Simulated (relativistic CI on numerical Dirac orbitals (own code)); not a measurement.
Radial Dirac CI calculation of Rg⁺.

Command:

```sh
python run_levels.py task.json out
```

Input:

```
atom Rg  Z=111  charge=1  electrons=110
nucleus A=282  rms_radius_fm=6.0522
hamiltonian dirac-coulomb  breit=on  qed=on  c_scale=0.8
orbitals kli  potential=per-configuration
slater_scale 1
correlation none
mixing on
grid step=0.0125 r_max=485.4
scf mixing=0.4 start=thomas-fermi max_iterations=150 tolerance=2e-08 node_fill=0.05
configurations
  [Rn] 5f14 6d9 7s
  [Rn] 5f14 6d8 7s2
  [Rn] 5f14 6d10
end
```

Output:

```
SCF 1: [Rn] 5f14 6d9 7s
 iter      energy (Ha)   residual   last orbital (Ha)
    1    -54740.596823   4.59e+00     -1.10176
    2    -54786.384731   2.35e+00     -1.01333
    3    -54796.876006   1.07e+00     -1.24214
    4    -54799.171740   2.32e-01     -1.26558
    5    -54799.379539   2.49e-02     -1.24921
    6    -54799.394835   5.25e-03     -1.24828
    7    -54799.397236   1.72e-03     -1.25166
    8    -54799.397181   1.64e-04     -1.25051
    9    -54799.397228   1.33e-05     -1.25052
   10    -54799.397224   1.28e-06     -1.25054
   11    -54799.397224   4.75e-07     -1.25054
   12    -54799.397224   6.88e-09     -1.25054
SCF 2: [Rn] 5f14 6d8 7s2
 iter      energy (Ha)   residual   last orbital (Ha)
    1    -54741.294910   4.59e+00     -1.10176
    2    -54787.063402   2.35e+00     -1.01891
    3    -54797.593882   1.05e+00     -1.23953
    4    -54799.823891   2.19e-01     -1.27128
    5    -54800.016430   2.37e-02     -1.25736
    6    -54800.030786   5.32e-03     -1.25647
    7    -54800.033139   1.60e-03     -1.26000
    8    -54800.033091   1.70e-04     -1.25888
    9    -54800.033134   1.45e-05     -1.25891
   10    -54800.033131   9.78e-07     -1.25893
   11    -54800.033131   2.96e-07     -1.25893
   12    -54800.033131   5.80e-09     -1.25893
SCF 3: [Rn] 5f14 6d10
 iter      energy (Ha)   residual   last orbital (Ha)
    1    -54739.860581   4.59e+00     -0.48777
    2    -54785.660368   2.34e+00     -0.41665
    3    -54796.111539   1.09e+00     -0.63887
    4    -54798.481937   2.45e-01     -0.65742
    5    -54798.705941   2.61e-02     -0.64032
    6    -54798.722229   5.06e-03     -0.64004
    7    -54798.724652   1.78e-03     -0.64312
    8    -54798.724597   1.39e-04     -0.64203
    9    -54798.724646   1.49e-05     -0.64202
   10    -54798.724642   1.39e-06     -0.64204
   11    -54798.724642   6.52e-07     -0.64204
   12    -54798.724642   8.00e-09     -0.64204
orbital energies (Ha): 5f5/2 -2.4823  5f7/2 -2.1927  6s -8.3360  6p1/2 -6.9749  6p3/2 -2.3113  6d3/2 -0.8067  6d5/2 -0.6484  7s -1.2505
configuration averages (Ha): Dirac-Coulomb, Breit, QED
  6d9 7s                      -54799.397224  169.948698  167.107295
  6d8 7s2                     -54800.033131  169.954703  167.118232
  6d10                        -54798.724642  169.942753  167.096422
levels: no., configuration, term, J, E (cm-1), weight
   1 6d8 7s2                3F   4                0.0  0.92
   2 6d8 7s2                1D   2             6006.1  0.53
   3 6d8 7s2                3P   0            19399.3  0.65
   4 6d8 7s2                3F   3            19556.6  1.00
   5 6d8 7s2                3P   2            26474.3  0.55
   6 6d8 7s2                3P   1            30626.0  1.00
   7 6d8 7s2                1G   4            32423.7  0.92
   8 6d8 7s2                3F   2            45246.0  0.49
   9 6d8 7s2                1S   0            66945.8  0.64
  10 6d9 7s                 3D   3           144005.7  1.00
  11 6d9 7s                 3D   2           152525.9  0.83
  12 6d9 7s                 3D   1           166166.5  1.00
  13 6d9 7s                 1D   2           181599.8  0.82
  14 6d10                   1S   0           304540.4  0.99
lowest total energy -54463.062407 Ha
end: converged
```

Against the reference input this run has: start potential thomas-fermi, end of the grid at 485.4 bohr, speed of light × 0.8. The reference run ends at -46038.453241 Ha with Breit and QED terms. With a changed speed of light or nuclear radius the levels are not those of the real ion, and the QED model is not rescaled.

With so few configurations and no correlation the model can put configurations in the wrong order. Terms and fine structure of an open d or f shell near neutrality can be off by tens of per cent either way.

Run time about 0.81 s of CPU on one thread of Neoverse-N1 (shared host).
